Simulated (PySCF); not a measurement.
Screening by computed properties: pick the candidate that meets the target.

All species are isolated and taken at one optimised geometry, non-relativistic unless stated; the electronic structure was computed with PySCF and density fitting.

The conformers computed, where there is a choice (atom-mapped SMILES and torsion angles):
- `[F:1][GeH2:2][GeH2:3][SiH3:4]`: F1–Ge2–Ge3–Si4 13°

The conformers of `CN(C)C(=O)[Si@H]1CC[SiH2]O1` aren't listed.

**Question.** Wanted: lowest singlet excitation above 4 eV (TDDFT CAM-B3LYP/def2-SVPD) and HOMO energy below -9 eV (CAM-B3LYP/def2-SVPD), at PBE0-D3(BJ)/def2-SVP geometries. Which candidate meets both?
A. `Br[BH-]1[NH2+][BH2-][NH2+]1`
B. `C[O][Cu]<-[n]1ccccc1`
C. `[F][GeH2][GeH2][SiH3]`
D. `CN(C)C(=O)[Si@H]1CC[SiH2]O1`

**Answer.** C. Computed values:
```csv
species,lowest singlet excitation,HOMO energy
C[O][Cu]<-[n]1ccccc1,3.28 eV,-6.62 eV
CN(C)C(=O)[Si@H]1CC[SiH2]O1,4.97 eV,-8.43 eV
[F][GeH2][GeH2][SiH3],6.12 eV,-9.19 eV
Br[BH-]1[NH2+][BH2-][NH2+]1,6.90 eV,-8.89 eV
```

Cost: 4 timed runs behind this (TDDFT CAM-B3LYP/def2-SVPD; inputs of 11 to 23 atoms) took 61 s to 15 min of wall time each, on 1 to 2 threads of Arm Neoverse V1 or Intel Xeon 6975P-C (where recorded). Some hosts were shared, so the times are rough.
